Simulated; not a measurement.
Born–Oppenheimer molecular dynamics of ClH3O2Si (7 atoms, charge 0, multiplicity 1). It starts at the highest image of a converged band. Of that band: Neighbouring images differ by up to 2.0 eV, so the band resolves the path poorly. A vibrational analysis at the climbing image gives one clearly imaginary mode, 1467i cm⁻¹: a first-order saddle point.

Computed with RKS PBE0-D4/6-31G.

- ensemble: NVE (velocity Verlet)
- time step: 0.5 fs
- steps asked: 200
- starting velocities drawn for: 300 K
- seed: 10946

Frames 1 fs apart, positions in Å.

Velocities at 85.0 fs (Å/ps):

```
O 6.17 4.97 -3.02
Si -7.02 4.73 -0.34
O -0.16 -4.90 1.50
Cl 2.00 -2.88 0.95
H 4.47 10.04 9.27
H 47.97 -32.90 -21.39
H -22.99 -8.83 12.23
```

```xyz
7
Properties=species:S:1:pos:R:3 time_fs=85.0 energy_less_start_eV=-0.267 T=713
O 0.106 1.317 -0.822
Si -0.032 0.366 0.545
O 0.865 -0.997 -0.142
Cl -2.106 -0.182 0.983
H -0.178 2.203 -1.000
H -0.537 1.491 1.284
H 0.526 -1.422 -0.956
7
Properties=species:S:1:pos:R:3 time_fs=86.0 energy_less_start_eV=-0.292 T=754
O 0.113 1.322 -0.825
Si -0.039 0.370 0.544
O 0.864 -1.001 -0.140
Cl -2.104 -0.185 0.984
H -0.175 2.216 -0.991
H -0.483 1.464 1.275
H 0.503 -1.429 -0.943
7
Properties=species:S:1:pos:R:3 time_fs=87.0 energy_less_start_eV=-0.429 T=966
O 0.119 1.327 -0.829
Si -0.046 0.374 0.542
O 0.864 -1.005 -0.137
Cl -2.102 -0.188 0.985
H -0.173 2.235 -0.982
H -0.417 1.454 1.295
H 0.478 -1.433 -0.927
7
Properties=species:S:1:pos:R:3 time_fs=88.0 energy_less_start_eV=-0.720 T=1414
O 0.126 1.332 -0.835
Si -0.053 0.377 0.538
O 0.863 -1.009 -0.133
Cl -2.101 -0.192 0.986
H -0.170 2.252 -0.972
H -0.341 1.464 1.346
H 0.452 -1.433 -0.910
7
Properties=species:S:1:pos:R:3 time_fs=89.0 energy_less_start_eV=-1.083 T=1973
O 0.133 1.337 -0.841
Si -0.060 0.379 0.534
O 0.862 -1.012 -0.127
Cl -2.099 -0.196 0.987
H -0.166 2.264 -0.961
H -0.253 1.488 1.426
H 0.425 -1.433 -0.893
7
Properties=species:S:1:pos:R:3 time_fs=90.0 energy_less_start_eV=-1.376 T=2423
O 0.139 1.343 -0.847
Si -0.067 0.380 0.528
O 0.861 -1.014 -0.120
Cl -2.098 -0.200 0.988
H -0.160 2.270 -0.949
H -0.152 1.516 1.524
H 0.399 -1.430 -0.875
7
Properties=species:S:1:pos:R:3 time_fs=91.0 energy_less_start_eV=-1.520 T=2647
O 0.145 1.350 -0.854
Si -0.074 0.382 0.522
O 0.859 -1.015 -0.113
Cl -2.097 -0.204 0.988
H -0.152 2.270 -0.936
H -0.040 1.536 1.629
H 0.373 -1.428 -0.857
7
Properties=species:S:1:pos:R:3 time_fs=92.0 energy_less_start_eV=-1.527 T=2659
O 0.151 1.356 -0.862
Si -0.081 0.384 0.516
O 0.856 -1.015 -0.104
Cl -2.096 -0.209 0.989
H -0.144 2.269 -0.924
H 0.082 1.542 1.732
H 0.348 -1.426 -0.839
7
Properties=species:S:1:pos:R:3 time_fs=93.0 energy_less_start_eV=-1.454 T=2548
O 0.157 1.363 -0.870
Si -0.088 0.386 0.510
O 0.853 -1.015 -0.095
Cl -2.096 -0.213 0.989
H -0.136 2.272 -0.912
H 0.207 1.527 1.824
H 0.328 -1.425 -0.820
7
Properties=species:S:1:pos:R:3 time_fs=94.0 energy_less_start_eV=-1.362 T=2406
O 0.162 1.369 -0.877
Si -0.093 0.388 0.504
O 0.849 -1.014 -0.085
Cl -2.095 -0.218 0.990
H -0.130 2.281 -0.902
H 0.333 1.491 1.900
H 0.311 -1.425 -0.800
7
Properties=species:S:1:pos:R:3 time_fs=95.0 energy_less_start_eV=-1.283 T=2284
O 0.168 1.375 -0.885
Si -0.099 0.392 0.499
O 0.844 -1.013 -0.074
Cl -2.094 -0.222 0.991
H -0.125 2.297 -0.893
H 0.456 1.434 1.957
H 0.299 -1.427 -0.780
7
Properties=species:S:1:pos:R:3 time_fs=96.0 energy_less_start_eV=-1.236 T=2212
O 0.172 1.381 -0.892
Si -0.103 0.395 0.494
O 0.838 -1.011 -0.063
Cl -2.094 -0.227 0.991
H -0.120 2.315 -0.887
H 0.570 1.357 1.991
H 0.291 -1.433 -0.761
```

Of the whole run (100 fs, mean temperature of the second half 1841 K): The conserved energy stayed within 0.52 meV per atom of its start (net change -0.12 meV per atom), so the integration is sound. The system heated up, since it started high on the potential surface and ran downhill. A run of 0.1 ps of so small a system gives no equilibrium averages. The orbitals stay closed-shell, which can raise the energy where a bond breaks towards radicals; this wasn't checked here. Limits of this set-up: no polarisation functions.

Time of the run: 7.6 min on 1 thread of Arm Neoverse V1, with other jobs on the host, peak memory 0.11 GiB.
